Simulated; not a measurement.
`O[SiH2][SiH3]` + silanol → `[SiH3]O[SiH2][SiH3]` + H₂O at 700 K and 1 bar (ligand exchange at the Si–O bond).

Isolated molecules relaxed with PBE0-D4/def2-TZVP; ΔE leaves out vibrations. CCSD(T)/CBS adds triple-zeta CCSD(T) − MP2 to the extrapolated MP2 energy (def2 sets, frozen cores). This one scheme is used for every species. Each species was taken in one conformer, which may not be the lowest.

```tsv
species	CCSD(T)/CBS energy (Eh)	H − E (kJ/mol)	S (J/(mol·K))
`O[SiH2][SiH3]`	-656.96789	215.7	426.7
`O[SiH3]`	-366.69042	144.6	321.7
`[SiH3]O[SiH2][SiH3]`	-947.28799	281.5	535.7
H₂O	-76.37941	80.5	218.4
```

H − E and S are ideal-gas, rigid-rotor, harmonic terms from PBE0-D4/def2-TZVP, for one conformer and one mirror image of each species. 1 Eh = 2625.50 kJ/mol, R = 8.31446 J/(mol·K).

Task: By hand: ΔE, ΔH, ΔS and ΔG.

Result: ΔE = (-947.28799) + (-76.37941) − (-656.96789) − (-366.69042) = -0.00909 Eh = -23.9 kJ/mol. Δ(H − E) = 281.5 + 80.5 − 215.7 − 144.6 = 1.7, so ΔH = -22.2 kJ/mol. ΔS = 535.7 + 218.4 − 426.7 − 321.7 = 5.7 J/(mol·K). ΔG = -22.2 − 700 × (5.7)/1000 = -26.2 kJ/mol.

Task: By hand: the equilibrium constant, and the temperature at which ΔG would vanish if ΔH and ΔS stayed fixed.

Result: log₁₀ K = −ΔG/(RT ln 10) = 2.0. ΔH and −TΔS have one sign here, so there is no such temperature. One of them is within its doubt of zero, so this could turn.

The number of gas molecules stays the same, so ΔS is small and ΔH decides. A doubt of 5 kJ/mol in ΔE shifts log₁₀ K by 0.4 here. Other conformers and mirror images would add mixing entropy, several J/(mol·K) or more a flexible species. Modes under 60 cm⁻¹, often nearly free rotors, make the harmonic entropy too high. These are equilibria of isolated gas molecules and say nothing of rates. Largest T1 diagnostic: 0.012 (customary marks: 0.02 for closed shells, 0.045 for open ones).

Wall times of runs on species here (3 to 12 atoms): PBE0-D4/def2-TZVP relaxation (4 runs), 0.8 s to 3.1 min each; PBE0-D4/def2-TZVP vibrational analysis (4 runs), 0.8 s to 2.3 min each. They ran on 2 to 4 threads of AMD EPYC 7R13 (where recorded). Some hosts were shared, so the times are rough. The program was a development build.
